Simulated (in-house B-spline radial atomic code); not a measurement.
Results of a calculation; reference values are marked as such.
**How constants from the nuclear region change with Z: one electron outside [Ar] 3d10**

All numbers come from an all-electron radial atomic-structure program (B-spline basis): the lowest s state of one electron outside a closed core, no-pair Dirac-Coulomb Hamiltonian, Fermi nucleus, sums over the whole spectrum; no double core polarisation, structure radiation, Breit or QED. The EDM enhancement is the atom's dipole moment over that of its electron, from the effective operator 2ic γ0γ5 p² (published values, as recalled: Rb 26, Cs 124, Fr about 900). A positive field shift raises the level for a larger nucleus, and a dash marks a value not given. The last two columns are at the level of RPA with Brueckner orbitals; nuclear radii are tabulated or, for the heaviest elements, from a formula. The s state needn't be the ground state of the ion.

```csv
species,state,"EDM enhancement, DHF",with RPA and Brueckner orbitals,size of the parity-violating E1 to the next s (1e-11 e bohr per Q_W),field shift (GHz per fm² of <r²>)
Ge³⁺,4s1/2,8.52,9.01,0.000739,3.48
Rb⁸⁺,4s1/2,13.9,14.6,0.000846,13.4
Nb¹²⁺,4s1/2,19.5,20.2,0.00103,29.7
Ta⁴⁴⁺,4s1/2,152,154,0.00749,1970
Re⁴⁶⁺,4s1/2,170,172,0.00856,2450
Pb⁵³⁺,4s1/2,?,?,?,?
At⁵⁶⁺,4s1/2,294,296,0.0169,7090
Rn⁵⁷⁺,4s1/2,310,312,0.0179,7780
Ra⁵⁹⁺,4s1/2,346,348,0.0206,9590
Ac⁶⁰⁺,4s1/2,?,?,?,?
Np⁶⁴⁺,4s1/2,455,458,0.0296,-
```

(1) What are the values for Pb⁵³⁺?

(2) What are the values for Ac⁶⁰⁺?

(3) What power of Z do the end points imply?

Results:

(1) EDM enhancement, DHF: 250; with RPA and Brueckner orbitals: 251; size of the parity-violating E1 to the next s (1e-11 e bohr per Q_W): 0.0137; field shift (GHz per fm² of <r²>): 5170.

(2) EDM enhancement, DHF: 365; with RPA and Brueckner orbitals: 367; size of the parity-violating E1 to the next s (1e-11 e bohr per Q_W): 0.0222; field shift (GHz per fm² of <r²>): 10700.

(3) EDM enhancement Z^3.7, parity-violating amplitude per unit weak charge Z^3.5, between Z = 32 and 93. Relativistic enhancement of the density near the nucleus steepens these powers at high Z; along an isoelectronic series the charge raises the density at the nucleus but also widens the gaps and shrinks the dipoles, which holds the parity-violating amplitude back.

Run times: 11 timed runs behind this took 11 to 32 s of wall time each (median 14 s), on one thread of various Arm Neoverse and Intel Xeon processors. The hosts were shared with other jobs, which can slow a run.
